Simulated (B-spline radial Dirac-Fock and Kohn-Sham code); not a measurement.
Level of theory: one-electron (LDA, Dirac) transition rates at Dirac-Fock energies; a radial finite-basis atomic code. Free neutral atoms.

Q: Order these holes by fluorescence yield, smallest first.
A. Cl L2 (2p1/2)
B. Tc M5 (3d5/2)
C. Dy L3 (2p3/2)
D. Ir K (1s)
E. Sr M5 (3d5/2)

A: A (0.000151), E (0.000201), B (0.000262), C (0.184), D (0.964).

Q: Order these holes by natural width, smallest first.
A. Se K (1s)
B. Fe L2 (2p1/2)
C. Rf M5 (3d5/2)
D. Ts L3 (2p3/2)
E. Cf M4 (3d3/2)

A: B (0.416 eV), A (2.24 eV), E (4.55 eV), C (5.20 eV), D (17.3 eV).

Q: Order these holes by fluorescence yield, smallest first.
A. Fl M5 (3d5/2)
B. C K (1s)
C. Ho L2 (2p1/2)
D. Tm M5 (3d5/2)
E. Au K (1s)

A: B (0.00239), D (0.0132), A (0.0977), C (0.204), E (0.967).

Values without a named source are computed, but for edge energies of neutral atoms, which are taken from tables.
